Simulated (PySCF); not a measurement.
Calculation: PBE-D3(BJ)/def2-TZVP // B3LYP-D3(BJ)/def2-SVP (PySCF). All species are isolated molecules in the gas phase. Delta-SCF ions had no search for a lower state. Excitations are Tamm–Dancoff values on a coarser integration grid. The basis has no diffuse functions, so Rydberg states are missing or too high.

Reference species (SMILES): `N#C[SiH]1C=CC=C1` (neutral, multiplicity 1).

The S1–T1 gap (TDA) is 1.67 eV, the S1 oscillator strength comes out as 0.055 and the HOMO–LUMO gap is 3.22 eV. The vertical ionisation energy (Delta-SCF) is 9.24 eV.

Changed species: `N#CC1=CC=C[SiH2]1`.

Q: Predict the effect on the S1–T1 gap (TDA), S1 oscillator strength, HOMO–LUMO gap and vertical ionisation energy (Delta-SCF).

A: the S1–T1 gap (TDA) goes up by 0.12 eV, to 1.79 eV; the S1 oscillator strength rises by 0.155, to 0.210; the HOMO–LUMO gap drops by 0.34 eV, to 2.88 eV; the vertical ionisation energy (Delta-SCF) decreases by 0.15 eV, to 9.09 eV.
